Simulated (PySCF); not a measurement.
Ga(Me)2(NHiPr), SMILES CC(C)[NH][Ga]([CH3])[CH3] (GFN2-xTB optimised geometry):

```
21

Ga     0.807     0.239     0.000
C     -0.264     1.976     0.000
H     -0.801     2.124    -0.940
H      0.429     2.812     0.125
H     -0.994     2.013     0.811
C      2.846     0.239     0.000
H      3.256    -0.770     0.073
H      3.228     0.826     0.840
H      3.232     0.700    -0.914
N      0.117    -1.467     0.078
C     -1.215    -2.037    -0.046
C     -2.247    -0.939     0.175
C     -1.417    -2.689    -1.418
H      0.814    -2.205     0.013
H     -1.353    -2.812     0.727
H     -3.256    -1.342     0.147
H     -2.074    -0.468     1.142
H     -2.137    -0.186    -0.607
H     -2.419    -3.103    -1.503
H     -1.271    -1.944    -2.199
H     -0.696    -3.491    -1.567
```

Method: B3LYP/def2-SVP (PySCF 2.14.0).

**Question.** What are the frontier orbital energies and the dipole moment?

**Answer.** HOMO-2 -8.09 eV, HOMO-1 -7.06 eV, HOMO -6.14 eV, LUMO -0.14 eV, LUMO+1 0.57 eV; dipole moment 0.63 D.

Meta-Löwdin charges at B3LYP/def2-SVP: Ga1 0.53, C2 -0.49, H3 0.10, H4 0.10, H5 0.10, C6 -0.50, H7 0.10, H8 0.10, H9 0.10, N10 -0.47, C11 0.07, C12 -0.28, C13 -0.29, H14 0.19, H15 0.07, H16 0.09, H17 0.09, H18 0.09, H19 0.09, H20 0.09, H21 0.09.
